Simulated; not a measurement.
Species: Fr80+. Configuration: [He] 2s1 2p3 3d1 (not the ground configuration). Calculated with a radial shooting solver on a logarithmic mesh with Libxc functionals: scalar-relativistic Kohn-Sham, r2SCAN, spin-unpolarised, spherical densities, finite nucleus; meta-GGA in the generalised Kohn-Sham scheme; Fermi nuclear charge, rms radius 5.6951 fm.

Normalised radial functions P(r) = r R(r), r in bohr:

r	2s	2p
0.000973	1.0126	0.0322
0.001198	1.1624	0.0451
0.001487	1.3333	0.0639
0.001831	1.5101	0.0894
0.002254	1.6949	0.1249
0.002775	1.8804	0.1742
0.003417	2.0554	0.2423
0.004207	2.2039	0.3357
0.005179	2.3037	0.4627
0.006377	2.3259	0.6332
0.007914	2.2294	0.8683
0.009744	1.9808	1.1620
0.012	1.5419	1.5303
0.01477	0.8863	1.9747
0.01819	0.0138	2.4836
0.02239	-1.0344	3.0255
0.02757	-2.1592	3.5420
0.03394	-3.1998	3.9464
0.04212	-3.9764	4.1375
0.05186	-4.2417	4.0075
0.06386	-3.9456	3.5332
0.07862	-3.1671	2.7743
0.0968	-2.1485	1.8886
0.1192	-1.1955	1.0786
0.1467	-0.5245	0.4962
0.1807	-0.1726	0.1749
0.2242	-0.0375	0.0418
0.2761	-0.0055	0.0070
0.3399	-0.0005	0.0007
0.4185	0.0000	0.0000

2s: eigenvalue -27156 eV, 1 radial node at r = 0.0182 bohr, <r> = 0.0605 bohr, 90 % of the charge inside 0.0939 bohr. 2p: eigenvalue -24398 eV, 0 radial nodes, <r> = 0.0551 bohr, 90 % of the charge inside 0.0895 bohr.

Run time: the run behind this took 0.03 s of wall time on one thread of Arm Neoverse V2. The host was shared with other jobs.
